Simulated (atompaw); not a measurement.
PBE PAW (atompaw) dataset for Zn (Z = 30), scalar-relativistic all-electron reference.

atompaw 4.2.0.5 input, output lines left out:

```
Zn 30
GGA-PBE scalarrelativistic loggrid 1500 logderivrange -12 5 426
4 4 3 0 0 0
4 0 1.5
4 1 0.5
0 0 0
c
c
v
v
c
v
v
v
2
1.45 1.40 1.20 0.90
n
n
y
0.25
n
bloechl besselshape
3 1 vpsmatchnc
```

All-electron outer shells of the reference configuration (PBE, scalar-relativistic, ld1.x):

```
shell  level (eV)  outermost node (bohr)  outermost maximum (bohr)
   2s    -1159.47                   0.07                      0.19
   2p    -1005.17                      –                      0.15
   3s     -130.43                   0.28                      0.59
   3p      -84.60                   0.25                      0.59
   3d      -11.31                      –                      0.57
   4s       -6.75                   0.85                      2.06
   4p       -1.66                   0.92                      2.96
```

What the tests gave:

- Cutoffs needed: 230 Ry and 260 Ry (the cutoffs (Ry, on a coarse ladder) from which the occupation-weighted sum of valence levels, in a spherical-Bessel basis at the reference potential, stays within 10 and 1 mRy of its value at 400 Ry)
- Ghost test: no extra level below or beside the all-electron valence levels (s, p, d, f tested) (spherical-Bessel basis up to 400 Ry, 20 bohr box)
- Lowest eigenvalue of the overlap operator: 0.23 (s channel)
- Overlap eigenvalues printed by atompaw (projector basis): 0.0106, 0.0555, 0.541, 4.63, 7.18, 27.1
- Share of each valence orbital outside the PAW sphere: 3s 1 %, 4s 90 %, 3p 2 %, 4p 98 %, 3d 13 %

Generation and tests took about 12 s on one core of a shared server CPU.
